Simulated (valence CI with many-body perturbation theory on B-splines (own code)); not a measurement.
## Forbidden lines of Lr⁸¹⁺

Calculated by configuration interaction combined with many-body perturbation theory (CI+MBPT): four valence electrons over a frozen Dirac-Fock core [Ar], a basis of 9 s, 9 p, 10 d, 8 f, 5 g, 3 h, 1 i functions for each j, with the one-electron correlation potential Σ1, the two-electron term Σ2, the three-electron term Σ3, Breit, model QED; selected CI, second order for the rest (own B-spline code, finite nucleus).

No measured spectrum was set against this ion. As an estimate, large intervals hold to a few tenths of a per cent, small ones and those within an open d or f shell to about a per cent. Only levels of the ground parity were solved; by the run's estimate the other parity begins above the list, which can be wrong where configurations are misplaced.

Lines 1 to 5 of 5 in falling wavelength, among levels below 372.19 eV, chosen from the decays that carry over 1 % of a level's rate. Wavelengths and rates use the calculated energies. Electric multipoles are in the length gauge, E1 and E2 with the static RPA response of the core. S is in atomic units (e²a₀⁴ for E2 and M2, e²a₀⁶ for E3), for M1 in squared Bohr magnetons. Weak lines are less certain than strong ones. Lines between different terms over intervals too small for the method are left out, as are lines whose strength nearly cancels.

Levels are named by their leading jj configuration (3d3/2^4 stands for four electrons in 3d with j = 3/2), which in mixed levels can hold well under half, so a name can repeat and another be missing.

```csv
λ vac (Å),Upper,Lower,Type,A (s⁻¹),S (a.u.)
2961,(3d3/2^3 3d5/2) J=3,(3d3/2^3 3d5/2) J=2,M1,3.07e+02,2.07e+00
925.0,(3d3/2^3 3d5/2) J=3,(3d3/2^3 3d5/2) J=4,M1,7.76e+03,1.59e+00
513.2,(3d3/2^3 3d5/2) J=2,(3d3/2^3 3d5/2) J=1,M1,6.46e+04,1.62e+00
37.63,(3d3/2^3 3d5/2) J=1,(3d3/2^4) J=0,M1,4.13e+08,2.45e+00
35.06,(3d3/2^3 3d5/2) J=2,(3d3/2^4) J=0,E2,2.75e+05,6.50e-05
```

The run behind this took 44 s on one thread of Arm Neoverse V1. The host was shared, so the time is rough.
